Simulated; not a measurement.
Reaction (hydrogenolysis of a B–C bond): `CC(C)BCl` + H₂ → `BCl` + `CCC`

Isolated molecules relaxed with PBE0-D4/def2-TZVP; ΔE leaves out vibrations. CCSD(T)/CBS adds triple-zeta CCSD(T) − MP2 to the extrapolated MP2 energy (def2 sets, frozen cores). This one scheme is used for every species. One conformer a species, not always the lowest.

| species | CCSD/def2-SVP energy (Eh) |
| --- | --- |
| `CC(C)BCl` | -602.95683 |
| H₂ | -1.16345 |
| `BCl` | -485.45426 |
| `CCC` | -118.67581 |

Problem. Work out ΔE.

Solution. ΔE = (-485.45426) + (-118.67581) − (-602.95683) − (-1.16345) = -0.00979 Eh = -0.27 eV. CCSD(T)/CBS gives -0.15 eV.

Problem. What do rigid-rotor, harmonic-oscillator terms from PBE0-D4/def2-TZVP frequencies (298.15 K, 1 bar) make of the CCSD(T)/CBS value? (An estimate is asked.)

Solution. The program gave: ΔZPE = +0.20 eV, ΔH = 0.00 eV, ΔS = 26 J/(mol·K), ΔG = -0.08 eV. Modes under 50 cm⁻¹ make the entropy rough.

Largest T1 diagnostic among the species: 0.012.

From PBE to PBE0 (25 % exact exchange), in def2-TZVPP and without D4, ΔE moves by −0.03 eV. In def2-TZVPP, CCSD(T) changes the Hartree–Fock value by +0.32 eV (the triples alone add +0.06 eV) and MP2 changes it by +0.39 eV. The D4 term adds +0.14 eV with B3LYP and +0.08 eV with PBE0; it sums over pairs of atoms, weighted by their polarisabilities, and B3LYP, whose exchange is more repulsive, gets the larger term.

B3LYP here is the variant with VWN-RPA as its local correlation; programs differ in this.

Wall-clock times of runs on species here (2 to 13 atoms): CCSD(T)/def2-SVP single point (4 runs), 0.1 to 6.5 s each; PBE0-D4/def2-TZVPP single point (4 runs), 0.05 to 3.2 s each; CCSD(T)/def2-TZVPP single point (4 runs), 0.1 s to 3.3 min each; PBE0-D4/def2-TZVP vibrational analysis (4 runs), 0.15 s to 3.2 min each. They ran on 2 to 4 threads of Arm Neoverse V1 (where recorded). Some hosts were shared with other jobs. The program was a development build.
